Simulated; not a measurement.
Geometry optimisation, RKS B3LYP-D4/def2-SVP.

The input (input.yaml):

```yaml
crystal:
  periodic: [false, false, false]
  atoms:
    - { symbol: C, position_ang: [-0.166, 1.4795, -1.1893] }
    - { symbol: Al, position_ang: [0.5066, -0.1541, -0.4081] }
    - { symbol: O, position_ang: [1.4421, -1.0186, 0.8841] }
    - { symbol: Si, position_ang: [-0.0166, -1.6474, 1.249] }
    - { symbol: H, position_ang: [0.3421, 1.7557, -2.1495] }
    - { symbol: H, position_ang: [-0.0977, 2.3721, -0.4779] }
    - { symbol: H, position_ang: [-1.2631, 1.3883, -1.4316] }
    - { symbol: H, position_ang: [-0.1253, -3.0678, 0.8979] }
    - { symbol: H, position_ang: [-0.5336, -1.1539, 2.6083] }
basis:
  gaussian: { orbitals: def2-SVP }
hamiltonian:
  xc: b3lyp
  dispersion: d4
relax:
  f_tol: 0.015
  max_steps: 40
```

Command:

```bash
$ dft run input.yaml --threads 1 --pin off --max-ram 2048MiB --backend cpu --events-out ev --progress --plain --runs-dir out
```

Where does it end, and by what steps?

The forces met the threshold. After 8 steps the energy has fallen by 0.946 eV; Al2 moved furthest, 0.76 Å.

```tsv
step	energy less start (eV)	largest force component (eV/Å)	accepted
0	0.0000	2.581	yes
1	-0.5968	1.293	yes
2	-0.8039	0.339	yes
3	-0.8928	0.297	yes
4	-0.9225	0.384	yes
5	-0.9440	0.107	yes
6	-0.9454	0.048	yes
7	-0.9456	0.023	yes
8	-0.9456	0.006	yes
```

```xyz
9
Properties=species:S:1:pos:R:3
C -0.182 1.584 -1.281
Al -0.147 0.049 -0.084
O 1.171 -0.688 0.807
Si -0.073 -1.758 1.335
H 0.536 1.436 -2.105
H 0.123 2.493 -0.735
H -1.178 1.761 -1.715
H 0.148 -3.186 0.949
H -0.309 -1.737 2.812
```

Whether the end is a true minimum wasn't checked by a vibrational analysis.

Run time: 85 s on 1 thread of Intel(R) Xeon(R) Processor @ 2.50GHz (Skylake/Cascade Lake), on a shared host, peak memory 0.18 GiB.
